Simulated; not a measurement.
Species: Fe2+. Configuration: [Ne] 3s2 3p5.75 3d6 4p0.25 (fractional occupations, a model configuration). All-electron calculation, Dirac Kohn-Sham, PBE, spin-unpolarised, spherical densities, point nucleus; open shells fill j = l - 1/2 first. Program: a radial shooting solver on a logarithmic mesh with Libxc functionals.

Radial electron density D(r) = 4 pi r^2 rho(r):

| r (bohr) | D(r) (e/bohr) |
|---|---|
| 0.001925 | 0.5656 |
| 0.002205 | 0.7281 |
| 0.002526 | 0.9351 |
| 0.002894 | 1.198 |
| 0.003316 | 1.531 |
| 0.003799 | 1.950 |
| 0.004352 | 2.475 |
| 0.004947 | 3.085 |
| 0.005667 | 3.881 |
| 0.006493 | 4.856 |
| 0.007439 | 6.038 |
| 0.008523 | 7.455 |
| 0.009764 | 9.129 |
| 0.01119 | 11.08 |
| 0.01282 | 13.29 |
| 0.01468 | 15.77 |
| 0.01682 | 18.44 |
| 0.01927 | 21.23 |
| 0.02208 | 24.01 |
| 0.0251 | 26.46 |
| 0.02875 | 28.71 |
| 0.03294 | 30.39 |
| 0.03774 | 31.30 |
| 0.04324 | 31.34 |
| 0.04954 | 30.50 |
| 0.05675 | 28.97 |
| 0.06502 | 27.10 |
| 0.0745 | 25.40 |
| 0.08535 | 24.43 |
| 0.09778 | 24.66 |
| 0.112 | 26.24 |
| 0.1283 | 28.91 |
| 0.1459 | 31.76 |
| 0.1671 | 34.14 |
| 0.1915 | 34.82 |
| 0.2194 | 33.14 |
| 0.2513 | 29.17 |
| 0.2879 | 23.79 |
| 0.3299 | 18.45 |
| 0.3779 | 14.60 |
| 0.433 | 13.05 |
| 0.4961 | 13.60 |
| 0.5684 | 15.18 |
| 0.6512 | 16.43 |
| 0.746 | 16.35 |
| 0.8479 | 14.84 |
| 0.9714 | 12.10 |
| 1.113 | 8.960 |
| 1.275 | 6.076 |
| 1.461 | 3.829 |
| 1.674 | 2.284 |
| 1.917 | 1.317 |
| 2.197 | 0.7483 |
| 2.517 | 0.4249 |
| 2.883 | 0.2419 |
| 3.304 | 0.1367 |
| 3.785 | 0.07474 |
| 4.302 | 0.03956 |
| 4.928 | 0.01785 |
| 5.646 | 0.006776 |
| 6.469 | 0.002068 |
| 7.411 | 0.0004874 |

D(r) has 3 maxima, at r = 0.0406, 0.187, 0.694 bohr, and minima at 0.0895, 0.444 bohr, inside which lie 2.13, 10.69 electrons.

The calculation behind this took 0.15 s (wall time) on one thread of Arm Neoverse N1. The host was shared with other jobs, which can slow a run.
